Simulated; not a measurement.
An input meant for Ru3(CO)12 D3h (Ru₃C₁₂O₁₂) (charge 0, singlet).

```yaml
crystal:
  periodic: [false, false, false]
  atoms:
    - {symbol: Ru, position_ang: [-0.006754, 0.827732, 1.443666]}
    - {symbol: C, position_ang: [-1.822247, 1.396213, 1.057601]}
    - {symbol: O, position_ang: [-2.898780, 1.811891, 0.966161]}
    - {symbol: C, position_ang: [-0.539730, 0.198391, 3.156326]}
    - {symbol: O, position_ang: [-0.858785, -0.162422, 4.209999]}
    - {symbol: C, position_ang: [0.515379, 2.626276, 1.769122]}
    - {symbol: O, position_ang: [0.828015, 3.719322, 1.992087]}
    - {symbol: C, position_ang: [1.809202, 0.216428, 1.755141]}
    - {symbol: O, position_ang: [2.884441, -0.067063, 2.076948]}
    - {symbol: Ru, position_ang: [0.512255, 0.757008, -1.390582]}
    - {symbol: C, position_ang: [1.131117, 2.542373, -1.597502]}
    - {symbol: O, position_ang: [1.511439, 3.626206, -1.748727]}
    - {symbol: C, position_ang: [0.617408, 0.039418, -3.147661]}
    - {symbol: O, position_ang: [0.690812, -0.375688, -4.226783]}
    - {symbol: C, position_ang: [-1.316821, 1.326994, -1.703662]}
    - {symbol: O, position_ang: [-2.351840, 1.736764, -2.021293]}
    - {symbol: C, position_ang: [2.314877, 0.148204, -1.005622]}
    - {symbol: O, position_ang: [3.431755, -0.140730, -0.909853]}
    - {symbol: Ru, position_ang: [-0.505751, -1.584545, -0.052769]}
    - {symbol: C, position_ang: [-1.132678, -2.666792, 1.378683]}
    - {symbol: O, position_ang: [-1.518113, -3.345743, 2.234647]}
    - {symbol: C, position_ang: [1.323031, -2.133318, 0.297465]}
    - {symbol: O, position_ang: [2.358706, -2.609236, 0.499823]}
    - {symbol: C, position_ang: [-0.591458, -2.740191, -1.559567]}
    - {symbol: O, position_ang: [-0.652279, -3.463102, -2.462840]}
    - {symbol: C, position_ang: [-2.308500, -0.953752, -0.400059]}
    - {symbol: O, position_ang: [-3.424691, -0.730638, -0.610769]}
basis:
  gaussian: {orbitals: def2-SVPD, fitting: {mean_field: def2-universal-jkfit}, nuclear_model: gaussian}
magnetization: {spin_polarized: true, initial_magnetization: 8}
hamiltonian: {xc: {name: BLYP}, dispersion: d4}
scf: {lower_state_search: off}
```

```sh
$ dft run in.yaml --threads 2 --pin off --events-out ev --progress --plain --max-ram 32768MiB --backend cuda --devices 0, --max-vram 18GiB
```

Shortened log:

```
Functional definition: BLYP
2589 factors; integrals over basis functions are off by at most 1.9e-1 eV
mean field evaluation 1: about -44687.4524 eV, gradient 9.4e1 eV
mean field evaluation 2: about -44249.3294 eV, gradient 3.5e2 eV
mean field evaluation 4: about -44628.1718 eV, gradient 1.2e2 eV
mean field evaluation 8: about -44718.5929 eV, gradient 1.5e-1 eV
mean field evaluation 16: about -44718.0129 eV, gradient 7.1e0 eV
mean field -44718.62738137 eV, -1643.3792448911 hartree, gradient 8.0e-6 eV, S^2 20.007768; 0 other end points of the search recorded, 0 dependent functions left out
reference -44718.62812126 eV, -1643.3792720814 hartree; 112, 104 occupied and 506, 514 virtual orbitals, 2589 factors
Total energy: -44722.48231931 eV, -1643.5209112474 hartree
Checks for a lower state left out: stability, starts, cluster_reference, orbital_swaps, neighbouring_geometries, increment
```

Task: What is wrong with this run?

Result: The spin is set far too high (8 unpaired electrons typed, 0 in the singlet as meant). Self-consistency was reached. The result belongs to that input, not to the species as meant.

Timing: the run behind this (27 atoms in its input) took 39 s of wall time on one NVIDIA H100 GPU, with 2 threads of AMD EPYC 7R13. The host and GPU were shared, so the time is rough. The program was a development build.
